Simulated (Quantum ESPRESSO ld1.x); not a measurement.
The protactinium ion Pa10+, 81 electrons, occupied as [Hg] 6p1 (the NIST ground configuration). All-electron calculation, scalar-relativistic Kohn-Sham, LDA (Slater exchange, VWN5 correlation), spin-polarised, spherical densities, point nucleus; open shells are filled with parallel spins first. Program: ld1.x of Quantum ESPRESSO 7.5.

Unscreened Slater integrals over Kohn-Sham orbitals (hartree). They are taken over the spin-up orbitals.

\begin{tabular}{lr}
integral & value \\ \hline
F0(6p,6p) & 0.57694 \\
F2(6p,6p) & 0.31886 \\
F0(6p,6s) & 0.61071 \\
G1(6p,6s) & 0.39388 \\
F0(6p,5d) & 0.68514 \\
F2(6p,5d) & 0.25722 \\
G1(6p,5d) & 0.079712 \\
G3(6p,5d) & 0.078347 \\
F0(6p,5p) & 0.70294 \\
F2(6p,5p) & 0.22851 \\
G0(6p,5p) & 0.042547 \\
G2(6p,5p) & 0.059364 \\
F0(6s,6s) & 0.65561 \\
F0(6s,5d) & 0.75824 \\
G2(6s,5d) & 0.13892 \\
F0(6s,5p) & 0.78123 \\
G1(6s,5p) & 0.076140 \\
F0(5d,5d) & 1.0161 \\
F2(5d,5d) & 0.54108 \\
F4(5d,5d) & 0.36957 \\
F0(5d,5p) & 1.0864 \\
F2(5d,5p) & 0.56997 \\
G1(5d,5p) & 0.71115 \\
G3(5d,5p) & 0.44930 \\
F0(5p,5p) & 1.1786 \\
F2(5p,5p) & 0.63659 \\
\end{tabular}

Derived for the open shells (J is the average intra-shell exchange parameter used in DFT+U). 6p: J = F2/5 = 0.06377 hartree.

Run time: the run behind this took 0.84 s of wall time on one thread (processor not recorded).
